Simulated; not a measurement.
Results of a calculation; reference values are marked as such.
Ionisation ladder of francium, from Fr V to Fr XI. Each ion is in the ground configuration listed by NIST, and IE = E(next ion) - E(this ion). Level of theory: Dirac Kohn-Sham, LDA (Slater exchange, Perdew-Wang correlation), spin-unpolarised, spherical densities, point nucleus; open shells fill j = l - 1/2 first (a radial shooting solver on a logarithmic mesh with Libxc functionals).

species       configuration  E (hartree)  IE, Delta-SCF (eV)  <r> HOMO (bohr)  IE, NIST (eV)    kind  error (eV)
Fr V               [Hg] 6p3  -24312.6285              50.913             2.07             50  theory      +0.913
Fr VI              [Hg] 6p2  -24310.7575              68.844             1.83             67  theory      +1.844
Fr VII             [Hg] 6p1  -24308.2275              81.181             1.78             80  theory      +1.181
Fr VIII                [Hg]  -24305.2442              110.02             1.60            106  theory        +4.0
Fr IX    [Xe] 4f14 5d10 6s1  -24301.2009              124.07             1.57            120  theory        +4.1
Fr X         [Xe] 4f14 5d10  -24296.6416              179.99             1.01            179  theory        +1.0
Fr XI         [Xe] 4f14 5d9  -24290.0272              201.76            0.993            200  theory        +1.8

Reference values: NIST Atomic Spectra Database (exp. = measured, semi-emp. = semi-empirical, theory = theoretical value adopted there). The ionisation energy per charge of the ion left behind rises most, in proportion, at Fr X ([Xe] 4f14 5d10), from 13.785 to 17.999 eV. Spin polarisation and multiplet splitting are left out, so open shells lie too high by an amount that depends on their filling.

Beside tabulated values, note that spin-unpolarised runs miss the spin-polarisation part of the exchange energy of open shells.

Cost: 8 timed runs behind this needed 0.22 to 5.9 s of wall time each (median 0.25 s), on one thread (processor not recorded).
